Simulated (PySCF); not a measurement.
Bk⁵⁹⁺: ionisation energy

Bk⁵⁹⁺ [Kr] 4d2 (3F) → Bk⁶⁰⁺ [Kr] 4d1 (2D), as a difference of total energies. Calculation: PySCF 2.14, in an even-tempered Gaussian basis (18 s from 9.2 bohr⁻², ratio 2.5; 14 p from 12 bohr⁻², ratio 2.5; 8 d from 12 bohr⁻², ratio 2.5; 4 f from 48 bohr⁻², ratio 2.7; 3 g from 73 bohr⁻², ratio 2.7); the spin-free X2C one-electron Hamiltonian (Gaussian nucleus). Correlated levels: outer shells: [Ar] 3d10 frozen; virtual orbitals above 40 to 60 times the deepest correlated orbital energy dropped. The calculations carry no spin-orbit coupling.

| method | ionisation energy (eV) |
| --- | --- |
| UHF | 3754.2 |
| BLYP | 3756.1 |
| B2PLYP | 3755.4 |
| MP2 (outer shells) | 3753.9 |
| SCS-MP2 (outer shells) | 3753.9 |

Spin-orbit coupling is strong in these open shells (close to jj coupling). The scalar numbers leave it out and a first-order estimate fails, so it can dominate the gap to the real levels.

Breit and QED terms and the two-electron picture change are absent.

For comparison: 3797 ± 7 eV (theoretical estimate listed by NIST; NIST Atomic Spectra Database, ionization energies).
